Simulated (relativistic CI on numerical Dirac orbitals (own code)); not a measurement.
Fm XCVIII: computed level list

Computed by Dirac-Coulomb-Breit CI, KLI orbitals optimised for each configuration, a model potential for QED, unscaled Slater integrals (own radial code, finite nucleus).

Configurations in the expansion (outside the closed core 1s2): 2s, 2p, 3s, 3p, 3d, 4s, 4p, 4d, 4f, 5s, 5p, 5d, 5f, 5g, 6s, 6p, 6d. Levels of other configurations are missing.

The lowest level is 2s 2S_1/2, with 100 % of that term; Hund's rules for 2s give 2S with J = 1/2, in agreement.

```
No.  Configuration  Term    J   E (eV)    %  Lifetime (s)  jj configuration (%)
  1             2s    2S  1/2      0.0  100                            2s (100)
  2             2p   2P°  1/2    322.7  100      5.25e-11           2p1/2 (100)
  3             2p   2P°  3/2   6674.5  100      4.36e-15           2p3/2 (100)
  4             3s    2S  1/2  23306.6  100      6.43e-16              3s (100)
  5             3p   2P°  1/2  23387.0  100      3.08e-16           3p1/2 (100)
  6             3p   2P°  3/2  25287.6  100      7.14e-16           3p3/2 (100)
  7             3d    2D  3/2  25296.5  100      1.39e-16           3d3/2 (100)
  8             3d    2D  5/2  25750.1  100      1.69e-16           3d5/2 (100)
  9             4s    2S  1/2  31138.3  100      1.00e-15              4s (100)
 10             4p   2P°  1/2  31169.5  100      5.45e-16           4p1/2 (100)
 11             4p   2P°  3/2  31959.5  100      1.10e-15           4p3/2 (100)
 12             4d    2D  3/2  31963.5  100      3.15e-16           4d3/2 (100)
 13             4f   2F°  5/2  32156.7  100      7.11e-16           4f5/2 (100)
 14             4d    2D  5/2  32157.0  100      3.88e-16           4d5/2 (100)
 15             4f   2F°  7/2  32247.6  100      7.59e-16           4f7/2 (100)
 16             5s    2S  1/2  34637.9  100      1.66e-15              5s (100)
 17             5p   2P°  1/2  34653.1  100      9.52e-16           5p1/2 (100)
 18             5p   2P°  3/2  35051.5  100      1.79e-15           5p3/2 (100)
 19             5d    2D  3/2  35053.7  100      5.99e-16           5d3/2 (100)
 20             5f   2F°  5/2  35152.7  100      1.35e-15           5f5/2 (100)
 21             5d    2D  5/2  35152.8  100      7.42e-16           5d5/2 (100)
 22             5g    2G  7/2  35199.4  100      2.42e-15           5g7/2 (100)
 23             5f   2F°  7/2  35199.5  100      1.44e-15           5f7/2 (100)
 24             5g    2G  9/2  35226.9  100      2.49e-15           5g9/2 (100)
 25             6s    2S  1/2  36489.7  100      2.65e-15              6s (100)
 26             6p   2P°  1/2  36498.2  100      1.56e-15           6p1/2 (100)
 27             6p   2P°  3/2  36726.0  100      2.83e-15           6p3/2 (100)
 28             6d    2D  3/2  36727.2  100      1.03e-15           6d3/2 (100)
 29             6d    2D  5/2  36784.5  100      1.27e-15           6d5/2 (100)
```

Energies count from the lowest computed level; ° marks odd parity; lifetimes are radiative, by E1, M1, E2, M2 decay to levels of this space only. Filled j subshells are mostly left out of the jj labels.

The mean weight of the leading LS term, summed over parents, in these 29 levels is 100 %, and that of the leading jj configuration (from the same eigenvectors) 100 %.

At this charge energies of transitions that change n are usually good to better than 1 %, and those within a shell (Δn = 0) to a few per cent.

The run behind this took 1.2 s of wall time on one thread (processor not recorded).
